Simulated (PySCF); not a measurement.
GeH3, SMILES [GeH3] (connectivity only; charge and spin as stated), charge +1, multiplicity 1. Heavy atoms are numbered as in [GeH3:1]. Hydrogens are named by the atom that carries them.

The structure is a stationary point at r2SCAN-D4/def2-TZVPD. The spin state was assumed, not searched. The isomer is the one that the SMILES or the coordinates give; other isomers of the formula were not compared.

Level of theory: PySCF with PBE/def2-TZVPD.

Mulliken values depend strongly on the basis, most of all with diffuse functions as here. ESP charges are fitted to the potential on shells at 1.4 to 2.0 van der Waals radii. Atomic charges (e), one atom of each kind:

```tsv
atom	Mulliken	ESP fit	IAO	meta-Löwdin
Ge1 (GeH3)	0.65	0.94	…	0.81
H on Ge1	0.12	0.02	…	0.06
```

Question: Some entries are withheld; supply them. (The exact figures need the calculation; the answer reports its results.)

Answer: 
- Ge1 (GeH3), IAO: 0.90
- H on Ge1, IAO: 0.03
